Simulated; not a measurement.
GeC₄⁺, relaxed as a doublet with UKS B3LYP-D4/def2-SVP, starting from the GFN1-xTB geometry. Force threshold 0.02 eV/Å.

The structure comes from a short search, and lower isomers may exist.

Start:

Cartesian coordinates in Å:
```
Ge 0.799 0.375 -0.259
C -1.721 0.797 -1.921
C 0.634 -1.316 2.272
C 0.909 -0.617 1.317
C -0.620 0.761 -1.408
```

```json
{"step": "1", "energy (eV)": "-60637.0663", "largest force component (eV/Å)": "2.928", "SCF passes": "26"}
{"step": "2", "energy (eV)": "-60637.1741", "largest force component (eV/Å)": "0.492", "SCF passes": "35"}
{"step": "3", "energy (eV)": "-60637.1811", "largest force component (eV/Å)": "0.091", "SCF passes": "32"}
{"step": "4", "energy (eV)": "-60637.1836", "largest force component (eV/Å)": "0.254", "SCF passes": "32"}
{"step": "5", "energy (eV)": "-60637.1865", "largest force component (eV/Å)": "0.059", "SCF passes": "36"}
{"step": "6", "energy (eV)": "-60637.1879", "largest force component (eV/Å)": "0.027", "SCF passes": "35"}
{"step": "7", "energy (eV)": "-60637.1884", "largest force component (eV/Å)": "0.033", "SCF passes": "32"}
{"step": "8", "energy (eV)": "-60637.1887", "largest force component (eV/Å)": "0.038", "SCF passes": "32"}
{"step": "9", "energy (eV)": "-60637.1889", "largest force component (eV/Å)": "0.033", "SCF passes": "35"}
{"step": "10 (rejected)", "energy (eV)": "-60637.1857", "largest force component (eV/Å)": "0.256", "SCF passes": "38"}
{"step": "11", "energy (eV)": "-60637.1904", "largest force component (eV/Å)": "0.053", "SCF passes": "39"}
{"step": "13", "energy (eV)": "-60637.2313", "largest force component (eV/Å)": "0.439", "SCF passes": "39"}
{"step": "15 (rejected)", "energy (eV)": "-60637.2489", "largest force component (eV/Å)": "1.762", "SCF passes": "49"}
{"step": "17", "energy (eV)": "-60637.3063", "largest force component (eV/Å)": "0.945", "SCF passes": "53"}
{"step": "19", "energy (eV)": "-60637.3801", "largest force component (eV/Å)": "1.279", "SCF passes": "51"}
{"step": "21", "energy (eV)": "-60637.3827", "largest force component (eV/Å)": "1.634", "SCF passes": "38"}
{"step": "23", "energy (eV)": "-60637.4009", "largest force component (eV/Å)": "0.284", "SCF passes": "37"}
{"step": "25", "energy (eV)": "-60637.4075", "largest force component (eV/Å)": "0.167", "SCF passes": "31"}
{"step": "27", "energy (eV)": "-60637.4086", "largest force component (eV/Å)": "0.022", "SCF passes": "33"}
{"step": "29", "energy (eV)": "-60637.4093", "largest force component (eV/Å)": "0.026", "SCF passes": "34"}
{"step": "31", "energy (eV)": "-60637.4093", "largest force component (eV/Å)": "0.001", "SCF passes": "21"}
```

Force components are those of the run's own axes.

End:

```csv
atom,x (Å),y (Å),z (Å)
Ge1,-0.009,0.008,-0.016
C2,-1.357,1.218,-2.414
C3,1.345,-1.207,2.392
C4,0.794,-0.713,1.413
C5,-0.773,0.694,-1.375
```

By distances, no bond broke or formed. The bond that changes most is Ge1–C5, from 1.87 to 1.70 Å (atoms count from 1). The end is the same structure that another start reached.

The force fell under the threshold at step 30, but the optimiser went on. No frequencies were taken in this run, so the end may be a saddle point.

It took 25 s on 4 threads of Intel Xeon 6975P-C on a shared host.
